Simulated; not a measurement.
Reactions of BF2H2N (`NB(F)F`).

Computed with an electronic-structure code on PBE0-D4/def2-TZVP structures; ΔE is electronic, products minus reactants. CBS: MP2 limit from def2 TZ/QZ plus the TZ coupled-cluster correction, frozen cores. This one scheme is used for every species. DFT in def2-TZVPP. def2 core potentials past Kr. For Br, Se, Sn outer-core shells are correlated without core-valence functions, which leaves a few kJ/mol of doubt a bond. Scalar relativity is left out up to krypton. Each species was taken in one conformer, which may not be the lowest.

```tsv
reaction	CCSD(T)/CBS(def2) (kcal/mol)
`NB(F)F` + HCl → `NB(F)Cl` + H–F	13.0
`NB(F)F` + `CC(=O)O` → `CC(=O)OB(F)F` + NH₃	5.8
`NB(F)F` + H₂Se → `NB(F)[SeH]` + H–F	20.4
`NB(F)F` + `C[SiH2]C=O` → `O=CB(F)F` + `C[SiH2]N`	?
`NB(F)F` + HBr → `FB(F)Br` + NH₃	11.4
`NB(F)F` + H₂ → `NBF` + H–F	27.2
`NB(F)F` + CH₃OH → `COB(F)F` + NH₃	?
`NB(F)F` + `[SnH4]` → `F[B](F)[SnH3]` + NH₃	28.7
```

(1) Fill in the missing values. (Estimate.)

Largest T1 diagnostic: 0.015, for `CC(=O)O`.

## Answers

(1) Computed: `NB(F)F` + `C[SiH2]C=O` → `O=CB(F)F` + `C[SiH2]N`: +16.2 kcal/mol; `NB(F)F` + CH₃OH → `COB(F)F` + NH₃: -5.0 kcal/mol.

Wall times of runs on species here (2 to 10 atoms): PBE0-D4/def2-TZVPP single point (20 runs), 0.05 to 3.4 s each; PBE0-D4/def2-TZVP vibrational analysis (20 runs), 0.15 s to 2.4 min each. They ran on 2 to 4 threads of various AMD EPYC, Arm Neoverse and Intel Xeon processors (where recorded). Some hosts were shared with other jobs. The program was a development build.
